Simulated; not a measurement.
Consider the substitution at a C–O bond: `CC(C)O[Si]F` + HI → `CC(C)I` + `O[Si]F`.

Computed with an electronic-structure code on PBE0-D4/def2-TZVP structures; ΔE is electronic, products minus reactants. CCSD(T)/CBS is the MP2 limit (def2-TZVPP, def2-QZVPP) plus CCSD(T) − MP2 in def2-TZVPP, frozen cores. This one scheme is used for every species. DFT in def2-TZVPP. B3LYP here is the variant with VWN-RPA as its local correlation; programs differ in this. def2 core potentials past Kr. For I outer-core shells are correlated without core-valence functions, which leaves a few kJ/mol of doubt a bond. One conformer a species, not always the lowest.

`CC(C)O[Si]F`:

```xyz
13

C     0.025   -0.750    1.268
C     0.118    0.093    0.016
C     0.345   -0.735   -1.230
O    -1.112    0.810   -0.137
Si   -1.486    2.392   -0.175
F    -0.038    3.102    0.013
H    -0.803   -1.459    1.188
H     0.950   -1.313    1.415
H    -0.139   -0.125    2.147
H     0.930    0.820    0.124
H     1.278   -1.297   -1.146
H    -0.475   -1.442   -1.370
H     0.407   -0.097   -2.114
```

HI:

Z-matrix (Å, degrees):
```
I
H 1 1.610
```

`CC(C)I`:

Z-matrix (Å, degrees):
```
C
C 1 1.510
H 1 1.090 2 111.9
H 1 1.092 2 111.1 3 121.3
H 1 1.096 2 109.1 3 -119.8
C 2 1.510 1 113.5 3 179.7
I 2 2.172 1 109.5 3 -57.7
H 2 1.090 1 110.8 3 54.2
H 6 1.090 2 111.9 1 -179.7
H 6 1.092 2 111.1 1 59.0
H 6 1.096 2 109.1 1 -59.9
```

`O[Si]F`:

Cartesian coordinates in Å:
```
O -0.571 -0.731 -0.335
Si -0.296 0.193 0.989
F 0.914 1.141 0.479
H -0.047 -0.603 -1.133
```

```csv
level,ΔE (kJ/mol),difference from CCSD(T)/CBS
PBE-D4,-30.7,7.3
r2SCAN-D4,-27.3,10.7
PBE0-D4,-29.1,8.9
B3LYP-D4,-25.1,12.9
ωB97X-V,-22.6,15.4
ωB97M-V,-26.6,11.4
B2PLYP,-30.0,8.0
PBE,-31.4,6.6
r2SCAN,-28.2,9.8
PBE0,-29.9,8.1
B3LYP,-25.3,12.7
HF/def2-TZVPP,-16.8,21.2
MP2/def2-TZVPP,-42.6,-4.6
SCS-MP2/def2-TZVPP,-36.1,1.9
CCSD/def2-TZVPP,-27.6,10.4
CCSD(T)/def2-TZVPP,-30.3,7.7
HF/def2-QZVPP,-16.7,21.3
MP2/def2-QZVPP,-47.0,-9.0
SCS-MP2/def2-QZVPP,-40.3,-2.3
HF/CBS(def2),-16.7,21.3
MP2/CBS(def2),-50.4,-12.4
CCSD/CBS(def2),-35.4,2.6
CCSD(T)/CBS,-38.0,0
```

Largest T1 diagnostic among the species: 0.015.

In def2-TZVPP, CCSD(T) changes the Hartree–Fock value by −13.5 kJ/mol (the triples alone add −2.6 kJ/mol) and MP2 changes it by −25.8 kJ/mol.

CCSD(T)/CBS has its own doubt, a few kJ/mol and more with outer-core shells, so smaller differences from it don't rank the levels.

Wall times of runs on species here (2 to 13 atoms): PBE-D4/def2-TZVPP single point (4 runs), 0.4 to 7.5 s each; B97M-V/def2-TZVPP single point (3 runs), 0.9 to 8 s each; r2SCAN-D4/def2-TZVPP single point (4 runs), 0.8 to 12 s each; wB97M-V/def2-TZVPP single point (4 runs), 1.2 to 29 s each; PBE0-D4/def2-TZVP vibrational analysis (3 runs), 3.6 s to 2 min each; CCSD(T)/def2-TZVPP single point (4 runs), 0.8 s to 9.5 min each. They ran on 2 to 4 threads of Arm Neoverse V2 or Intel Xeon at 2.5 GHz (where recorded). Some hosts were shared with other jobs. The program was a development build.
